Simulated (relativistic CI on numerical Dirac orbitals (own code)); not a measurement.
# Slater and spin-orbit integrals, Ds39+

Calculated at this level of theory: Dirac-Coulomb-Breit CI, separate exchange-only KLI orbitals for each configuration, model QED (radiative potential, 1s self-energy scaled to tabulated hydrogen-like ionisation energies), unscaled Slater integrals (own radial code, finite nucleus).

Slater integrals F^k, G^k are unscaled and averaged over j, outside the closed core [Kr] 4d10 4f14; ζ comes from projecting the Hamiltonian with its Breit term on Σ l·s of the shell.

- 5s²5p⁶5d³: F^2(5d,5d) = 192890, F^4(5d,5d) = 133830, ζ(5d) = 117100 cm⁻¹; <r>(5d) = 0.5351, <r^2>(5d) = 0.3224 (bohr units).
- 5s²5p⁶5d²5f: F^2(5d,5d) = 192860, F^4(5d,5d) = 133800, ζ(5d) = 117300, F^2(5d,5f) = 185890, F^4(5d,5f) = 127680, G^1(5d,5f) = 228180, G^3(5d,5f) = 147990, G^5(5d,5f) = 108930, ζ(5f) = 21842 cm⁻¹; <r>(5d) = 0.5351, <r^2>(5d) = 0.3224, <r>(5f) = 0.5585, <r^2>(5f) = 0.3539 (bohr units).
- 5s²5p⁵5d⁴: ζ(5p) = 1.1948e+06, F^2(5d,5d) = 192960, F^4(5d,5d) = 133880, F^2(5p,5d) = 198240, G^1(5p,5d) = 242640, G^3(5p,5d) = 155570, ζ(5d) = 117490 cm⁻¹; <r>(5p) = 0.4937, <r^2>(5p) = 0.2738, <r>(5d) = 0.5348, <r^2>(5d) = 0.3221 (bohr units).

Give the Racah parameters of the d shell in 5s²5p⁶5d³.

B = F²/49 − 5F⁴/441 = 2419 cm⁻¹ and C = 35F⁴/441 = 10621 cm⁻¹.

Averages of the first 10 configurations, taken without configuration mixing, which lowers the lowest level and can move excited configurations by several eV; other configurations of the list can lie among them:

| Configuration | Parity | States | Average energy above the lowest level (eV) |
| --- | --- | --- | --- |
| 5s²5p⁶5d³ | even | 120 | 67.6 |
| 5s²5p⁶5d²5f | odd | 630 | 292.6 |
| 5s²5p⁵5d⁴ | odd | 1260 | 329.4 |
| 5s²5p⁶5d²5g | even | 810 | 497.6 |
| 5s²5p⁶5d²6s | even | 90 | 352.9 |
| 5s5p⁶5d⁴ | even | 420 | 593.7 |
| 5s²5p⁶5d5f6s | odd | 280 | 579.1 |
| 5s²5p⁶5d²6p | odd | 270 | 471.1 |
| 5s5p⁶5d³5f | odd | 3360 | 817.3 |
| 5s²5p⁶5d5f5g | odd | 2520 | 722.9 |

The calculation behind this took 4.9 s (wall time) on one thread of Arm Neoverse N1. The host was shared with other jobs, which can slow a run.
